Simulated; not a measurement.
An input meant for Ta₂O₇H₄ (charge 0, singlet; atoms displaced at random, 0.08 Å in each coordinate).

```yaml
crystal:
  periodic: [false, false, false]
  atoms:
    - {symbol: O, position_ang: [0.721150, 4.415994, 2.531645]}
    - {symbol: Ta, position_ang: [1.976694, 1.901340, 2.714022]}
    - {symbol: O, position_ang: [5.455966, 1.752293, 2.191438]}
    - {symbol: O, position_ang: [1.503607, 0.416917, 5.761560]}
    - {symbol: O, position_ang: [0.460697, -0.342676, -0.242162]}
    - {symbol: Ta, position_ang: [-1.992546, -1.455278, -2.216843]}
    - {symbol: O, position_ang: [-5.239055, -1.769322, -1.047338]}
    - {symbol: O, position_ang: [-2.552782, 0.814607, -5.079891]}
    - {symbol: O, position_ang: [-1.279619, -5.089925, -3.444604]}
    - {symbol: H, position_ang: [6.779199, 3.301148, 1.824574]}
    - {symbol: H, position_ang: [0.469863, 0.537065, 7.312213]}
    - {symbol: H, position_ang: [-4.149928, 1.658726, -5.991787]}
    - {symbol: H, position_ang: [-2.272180, -6.672646, -3.343678]}
basis:
  gaussian: {orbitals: def2-TZVP, fitting: {mean_field: def2-universal-jkfit}}
hamiltonian: {xc: {name: PBE0}, dispersion: d3bjatm}
scf: {omitted_lower_state_checks: [starts]}
output: {forces: true}
```

```sh
$ dft run in.yaml --threads 4 --pin off --events-out ev --progress --plain --max-ram 8704MiB
```

It prints (some lines left out):

```
Functional definition: PBE0
1065 factors; integrals over basis functions are off by at most 1.2e0 eV
mean field evaluation 1: about -17244.0220 eV, gradient 2.2e2 eV
mean field evaluation 2: about -14867.6857 eV, gradient 7.2e2 eV
mean field evaluation 4: about -16402.8318 eV, gradient 4.4e2 eV
mean field evaluation 8: about -17424.7440 eV, gradient 8.2e0 eV
mean field evaluation 16: about -17426.1307 eV, gradient 4.7e-3 eV
mean field -17426.13070620 eV, -640.3984915972 hartree, gradient 2.6e-6 eV, S^2 0.000000; 0 other end points of the search recorded, 0 dependent functions left out
reference -17426.13078872 eV, -640.3984946298 hartree; 43, 43 occupied and 278, 278 virtual orbitals, 1065 factors
Total energy: -17426.32945730 eV, -640.4057955654 hartree
Atom 0 at     0.721150     4.415994     2.531645 Å, force     2.568700    -5.109367     0.348497 eV/Å
Atom 1 at     1.976694     1.901340     2.714022 Å, force    -1.597164     4.011424     0.474486 eV/Å
Atom 2 at     5.455966     1.752293     2.191438 Å, force     0.530548     2.352606    -0.341403 eV/Å
Atom 3 at     1.503607     0.416917     5.761560 Å, force    -1.736834     0.656198     1.869928 eV/Å
Atom 4 at     0.460697    -0.342676    -0.242162 Å, force    -1.254882    -0.377043    -0.726211 eV/Å
Atom 5 at    -1.992546    -1.455278    -2.216843 Å, force     0.021461     0.505930     0.498743 eV/Å
Atom 6 at    -5.239055    -1.769322    -1.047338 Å, force     1.470432     0.144288    -0.490204 eV/Å
Atom 7 at    -2.552782     0.814607    -5.079891 Å, force    -2.375336     0.748165    -0.716742 eV/Å
Atom 8 at    -1.279619    -5.089925    -3.444604 Å, force    -2.247465    -2.638251     0.463805 eV/Å
Atom 9 at     6.779199     3.301148     1.824574 Å, force    -2.371888    -2.417544     0.618375 eV/Å
Atom 10 at     0.469863     0.537065     7.312213 Å, force     2.158307     0.022252    -3.657252 eV/Å
Atom 11 at    -4.149928     1.658726    -5.991787 Å, force     2.711582    -1.616552     1.790588 eV/Å
Atom 12 at    -2.272180    -6.672646    -3.343678 Å, force     2.122540     3.717894    -0.132609 eV/Å
Dipole moment:     0.101169    -0.213551     0.062760 e Å
Checks for a lower state left out: starts
```

What is wrong with this run?

The coordinates are in bohr but typed as ångström. The run converged. The result belongs to that input, not to the species as meant.

Time and hardware: the run behind this (13 atoms in its input) needed 44 s on 4 threads of Arm Neoverse V1. The host was shared, so the time is rough. The program was a development build.
